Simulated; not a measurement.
All-electron atom: Bh V in [Rn] 5f14 6d3. Calculated with a radial shooting solver on a logarithmic mesh with Libxc functionals: Dirac Kohn-Sham, BLYP, spin-unpolarised, spherical densities, point nucleus; open shells fill j = l - 1/2 first.

Normalised radial functions P(r) = r R(r) (large component), r in bohr:

r           6s1/2    6p1/2    5f7/2
0.002538   0.1715   0.0665   0.0000
0.004005   0.1736   0.0969   0.0000
0.006369   0.1353   0.1411   0.0001
0.01005    0.0351   0.1941   0.0004
0.01598   -0.1252   0.2326   0.0019
0.02542   -0.2491   0.1891   0.0092
0.0401    -0.1416  -0.0113   0.0387
0.06378    0.2302  -0.2838   0.1389
0.1006     0.2802  -0.1878   0.3695
0.16      -0.3508   0.3574   0.6439
0.2525    -0.1962   0.1591   0.4713
0.4016     0.6785  -0.6190  -0.4532
0.6336    -0.3164   0.1863  -1.1807
1.008     -1.1923   1.1271  -0.9228
1.59      -0.5278   0.6439  -0.3542
2.529     -0.0567   0.1034  -0.0611
3.99      -0.0010   0.0035  -0.0034
6.345     0.0000   0.0000  0.0000

6s1/2: eigenvalue -138.23 eV, 5 radial nodes at r = 0.0112, 0.0487, 0.127, 0.276, 0.578 bohr, <r> = 1.05 bohr, 90 % of the charge inside 1.48 bohr. 6p1/2: eigenvalue -106.27 eV, 4 radial nodes at r = 0.0394, 0.119, 0.274, 0.596 bohr, <r> = 1.14 bohr, 90 % of the charge inside 1.63 bohr. 5f7/2: eigenvalue -74.477 eV, 1 radial node at r = 0.330 bohr, <r> = 0.841 bohr, 90 % of the charge inside 1.29 bohr.

The calculation behind this needed 0.31 s (wall time) on one thread of Arm Neoverse N1. The host was shared with other jobs.
